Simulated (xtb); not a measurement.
xtb input (GFN1-xTB):

```bash
xtb mol.xyz --gfn 1 --sp --chrg 0 --uhf 1
```
mol.xyz:
```
17

C     -2.71302908    -0.14119374    -0.34216497
C     -1.32114851     0.32373894     0.07267569
C     -0.21126310    -0.62704639    -0.42065810
C      1.16182687    -0.23128882    -0.00617547
C      1.86354528     0.93366433    -0.61266889
O      1.39705449    -0.47235889     1.33476225
H     -2.93160301    -1.13210544     0.06318649
H     -3.48619980     0.54220656     0.01426908
H     -2.79977304    -0.20378634    -1.42995602
H     -1.25917333     0.39700668     1.16106849
H     -1.13605635     1.32818361    -0.31962347
H     -0.24955618    -0.68321448    -1.51266068
H     -0.41898849    -1.63305529    -0.04240783
H      1.50820871     1.89600958    -0.20870487
H      1.71039389     0.95571914    -1.69218144
H      2.94332876     0.89107132    -0.43334368
H      2.26339420    -0.12641007     1.57620648
```

End of the output:

```

 ---------------------------------------------------------------------------
     #   Z sym  total        # sym  WBO       # sym  WBO       # sym  WBO
 ---------------------------------------------------------------------------
     1   6 C    3.997 --     2 C    1.018     9 H    0.988     7 H    0.987
                             8 H    0.985
     2   6 C    3.994 --     1 C    1.018    11 H    0.981    10 H    0.980
                             3 C    0.965
     3   6 C    3.996 --     4 C    1.037    12 H    0.976    13 H    0.970
                             2 C    0.965
     4   6 C    3.306 --     6 O    1.106     5 C    1.038     3 C    1.037
     5   6 C    3.996 --     4 C    1.038    15 H    0.983    16 H    0.977
                            14 H    0.956
     6   8 O    2.051 --     4 C    1.106    17 H    0.873
     7   1 H    1.004 --     1 C    0.987
     8   1 H    1.005 --     1 C    0.985
     9   1 H    1.005 --     1 C    0.988
    10   1 H    1.007 --     2 C    0.980
    11   1 H    1.008 --     2 C    0.981
    12   1 H    1.011 --     3 C    0.976
    13   1 H    1.010 --     3 C    0.970
    14   1 H    1.003 --     5 C    0.956
    15   1 H    1.009 --     5 C    0.983
    16   1 H    1.013 --     5 C    0.977
    17   1 H    0.898 --     6 O    0.873
 ---------------------------------------------------------------------------

Topologies differ in total number of bonds
Writing topology from bond orders to xtbtopo.mol

 dipole moment from electron density (au)
     X       Y       Z
   0.5568   0.5980  -0.2501  total (Debye):    2.172

           -------------------------------------------------
          | TOTAL ENERGY              -21.149278697116 Eh   |
          | GRADIENT NORM               0.018319349228 Eh/α |
          | HOMO-LUMO GAP               4.571794065840 eV   |
           -------------------------------------------------

------------------------------------------------------------------------
------------------------------------------------------------------------
 total:
Note: The following floating-point exceptions are signalling: IEEE_DENORMAL
normal termination of xtb
 SCF:
```
